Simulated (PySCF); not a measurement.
Isomers of C4H5N3O.

All values: PBE0/pcSseg-1 (PySCF) at GFN2-xTB geometries, gas phase, one conformer each.

Question: Rank by dipole moment, highest first.
A. `[CH3:1][n:2]1[cH:3][n:4][c:5]([CH:6]=[O:7])[n:8]1` with N4–C5–C6–O7 180°
B. `[CH3:1][n:2]1[cH:3][c:4]([CH:5]=[O:6])[n:7][n:8]1` with C3–C4–C5–O6 0°
C. `[CH3:1][O:2][c:3]1[cH:4][n:5][n:6][cH:7][n:8]1` with C1–O2–C3–C4 180°
D. `[CH3:1][O:2][c:3]1[n:4][cH:5][cH:6][n:7][n:8]1` with C1–O2–C3–N4 180°
E. `[CH3:1][C:2](=[O:3])[c:4]1[cH:5][n:6][n:7][nH:8]1` with C1–C2–C4–C5 0°
F. `[CH3:1][n:2]1[n:3][cH:4][n:5][c:6]1[CH:7]=[O:8]` with N5–C6–C7–O8 180°

Answer: A (5.96 D), B (4.91 D), C (4.10 D), E (2.88 D), F (1.30 D), D (0.72 D).

Question: Rank by HOMO energy, highest first.
A. `[CH3:1][O:2][c:3]1[cH:4][cH:5][n:6][n:7][n:8]1` with C1–O2–C3–C4 180°
B. `[CH3:1][n:2]1[n:3][cH:4][n:5][c:6]1[CH:7]=[O:8]` with N5–C6–C7–O8 180°
C. `[CH3:1][O:2][c:3]1[n:4][cH:5][cH:6][n:7][n:8]1` with C1–O2–C3–N4 180°
D. `[CH3:1][n:2]1[cH:3][c:4]([CH:5]=[O:6])[n:7][n:8]1` with C3–C4–C5–O6 0°
E. `[CH3:1][C:2](=[O:3])[c:4]1[cH:5][n:6][n:7][nH:8]1` with C1–C2–C4–C5 0°

Answer: C (-6.84 eV), A (-7.03 eV), D (-7.60 eV), E (-7.97 eV), B (-8.10 eV).

Question: Rank by the highest IAO charge on any atom, highest value first.
A. `[CH3:1][O:2][c:3]1[n:4][cH:5][cH:6][n:7][n:8]1` with C1–O2–C3–N4 180°
B. `[CH3:1][O:2][c:3]1[cH:4][cH:5][n:6][n:7][n:8]1` with C1–O2–C3–C4 180°
C. `[CH3:1][C:2](=[O:3])[c:4]1[cH:5][n:6][n:7][nH:8]1` with C1–C2–C4–C5 0°
D. `[CH3:1][n:2]1[cH:3][n:4][c:5]([CH:6]=[O:7])[n:8]1` with N4–C5–C6–O7 180°

Answer: A (+0.413 e), C (+0.378 e), B (+0.329 e), D (+0.243 e).

All values together:

```csv
SMILES,μ (D),HOMO (eV),LUMO (eV),lowest IAO charge (e),highest IAO charge (e),lowest Hirshfeld charge (e),highest Hirshfeld charge (e)
Cn1cnc(C=O)n1,5.96,-7.51,-1.60,-0.374 (O),+0.243 (C),-0.222 (O),+0.116 (C)
Cn1cc(C=O)nn1,4.91,-7.60,-1.62,-0.404 (O),+0.246 (C),-0.238 (O),+0.115 (C)
COc1ccnnn1,4.15,-7.03,-1.77,-0.308 (O),+0.329 (C),-0.121 (N),+0.142 (C)
Cn1ncnc1C=O,1.30,-8.10,-2.22,-0.398 (O),+0.234 (C),-0.214 (O),+0.122 (C)
COc1cnncn1,4.10,-6.93,-1.69,-0.341 (N),+0.327 (C),-0.163 (N),+0.149 (C)
CC(=O)c1cnn[nH]1,2.88,-7.97,-2.07,-0.479 (C),+0.378 (C),-0.239 (O),+0.170 (H)
COc1nccnn1,0.72,-6.84,-1.99,-0.298 (O),+0.413 (C),-0.164 (N),+0.184 (C)
Cn1ncc(C=O)n1,4.01,-7.68,-1.67,-0.395 (O),+0.246 (C),-0.230 (O),+0.115 (C)
```

Conformers: `[CH3:1][n:2]1[cH:3][n:4][c:5]([CH:6]=[O:7])[n:8]1` with N4–C5–C6–O7 180°; `[CH3:1][n:2]1[cH:3][c:4]([CH:5]=[O:6])[n:7][n:8]1` with C3–C4–C5–O6 0°; `[CH3:1][O:2][c:3]1[cH:4][cH:5][n:6][n:7][n:8]1` with C1–O2–C3–C4 180°; `[CH3:1][n:2]1[n:3][cH:4][n:5][c:6]1[CH:7]=[O:8]` with N5–C6–C7–O8 180°; `[CH3:1][O:2][c:3]1[cH:4][n:5][n:6][cH:7][n:8]1` with C1–O2–C3–C4 180°; `[CH3:1][C:2](=[O:3])[c:4]1[cH:5][n:6][n:7][nH:8]1` with C1–C2–C4–C5 0°; `[CH3:1][O:2][c:3]1[n:4][cH:5][cH:6][n:7][n:8]1` with C1–O2–C3–N4 180°; `[CH3:1][n:2]1[n:3][cH:4][c:5]([CH:6]=[O:7])[n:8]1` with C4–C5–C6–O7 0°.

Cost: 8 timed runs behind this (PBE0/pcSseg-1 NMR shielding; inputs of 13 atoms) took 14 to 56 s of wall time each (median 44 s), on one thread of various Arm Neoverse and Intel Xeon processors (where recorded). Some hosts were shared with other jobs, which can slow a run.
